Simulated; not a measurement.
Cost and result up the ladder for Au(NCMe)(SH) (C₂H₄AuNS) (9 atoms). Charge 0, multiplicity 1. Geometry: PBE-D4/def2-SVP.

```csv
atom,x (Å),y (Å),z (Å)
Au1,0.741,1.980,-0.746
N2,0.166,0.153,-0.132
C3,-0.168,-0.908,0.229
C4,-0.576,-2.227,0.675
H5,0.199,-2.974,0.411
H6,-1.530,-2.520,0.192
H7,-0.715,-2.236,1.775
S8,1.457,4.011,-1.473
H9,0.426,4.722,-0.929
```

The program on 4 threads of INTEL XEON PLATINUM 8581C on a shared host. Times are rough, and most runs start from the orbitals of an earlier one. ωB97X-V/def2-TZVP serves as the yardstick here, not as an exact answer. Differences are given only for rows in sets of like size (and for xTB, whose basis is part of the method), since another set adds its own error. Binding counts from free atoms at the same level (Au doublet, N quartet, C triplet, H doublet, S triplet; other spins of the atoms weren't run), without zero-point energy or a counterpoise term.

In the def2 sets Au takes a core potential; there is no spin–orbit coupling. HSE06 is defined as in plane-wave codes, on full-range PBE exchange. Correlated methods freeze 8 core orbitals; core or outer-core shells of Au are correlated, in sets that lack core-valence functions.

Correlated methods converge slowly with the basis.

```json
{"level": "LDA (SPW92)/def2-TZVP", "functions": "194", "wall time": "0.75 s", "binding energy per atom (eV)": "4.49", "difference from ωB97X-V/def2-TZVP (eV)": "0.66", "remarks": "–"}
{"level": "PBE0-D4/def2-SVP", "functions": "112", "wall time": "0.95 s", "binding energy per atom (eV)": "3.86", "difference from ωB97X-V/def2-TZVP (eV)": "–", "remarks": "–"}
{"level": "HF/def2-TZVP", "functions": "194", "wall time": "1 s", "binding energy per atom (eV)": "2.59", "difference from ωB97X-V/def2-TZVP (eV)": "-1.24", "remarks": "–"}
{"level": "PBE-D4/def2-TZVP", "functions": "194", "wall time": "1.1 s", "binding energy per atom (eV)": "3.97", "difference from ωB97X-V/def2-TZVP (eV)": "0.14", "remarks": "–"}
{"level": "PBE-D4/def2-TZVPD", "functions": "236", "wall time": "1.6 s", "binding energy per atom (eV)": "3.98", "difference from ωB97X-V/def2-TZVP (eV)": "0.15", "remarks": "–"}
{"level": "PBE0-D4/def2-TZVP", "functions": "194", "wall time": "1.6 s", "binding energy per atom (eV)": "3.84", "difference from ωB97X-V/def2-TZVP (eV)": "0.01", "remarks": "–"}
{"level": "BHLYP-D4/def2-TZVP", "functions": "194", "wall time": "1.7 s", "binding energy per atom (eV)": "3.65", "difference from ωB97X-V/def2-TZVP (eV)": "-0.18", "remarks": "–"}
{"level": "HSE06-D4/def2-TZVP", "functions": "194", "wall time": "1.8 s", "binding energy per atom (eV)": "3.85", "difference from ωB97X-V/def2-TZVP (eV)": "0.02", "remarks": "–"}
{"level": "CAM-B3LYP-D4/def2-TZVP", "functions": "194", "wall time": "1.8 s", "binding energy per atom (eV)": "3.83", "difference from ωB97X-V/def2-TZVP (eV)": "0.00", "remarks": "–"}
{"level": "r2SCAN-D4/def2-TZVP", "functions": "194", "wall time": "2.1 s", "binding energy per atom (eV)": "3.85", "difference from ωB97X-V/def2-TZVP (eV)": "0.02", "remarks": "–"}
{"level": "PBE0-D4/def2-TZVPD", "functions": "236", "wall time": "2.2 s", "binding energy per atom (eV)": "3.85", "difference from ωB97X-V/def2-TZVP (eV)": "0.02", "remarks": "–"}
{"level": "r2SCAN-D4/def2-TZVPD", "functions": "236", "wall time": "2.8 s", "binding energy per atom (eV)": "3.86", "difference from ωB97X-V/def2-TZVP (eV)": "0.03", "remarks": "–"}
{"level": "ωB97X-V/def2-TZVP (with forces)", "functions": "194", "wall time": "5 s", "binding energy per atom (eV)": "3.83", "difference from ωB97X-V/def2-TZVP (eV)": "0.00", "remarks": "–"}
{"level": "CCSD(T)/def2-TZVP", "functions": "194", "wall time": "57 s", "binding energy per atom (eV)": "3.70", "difference from ωB97X-V/def2-TZVP (eV)": "-0.13", "remarks": "test for broken spin undecided"}
```

Hardware used for the timed runs behind this: 4 threads of Intel Xeon Platinum 8581C. The machines were shared with other jobs. The program was a development build.
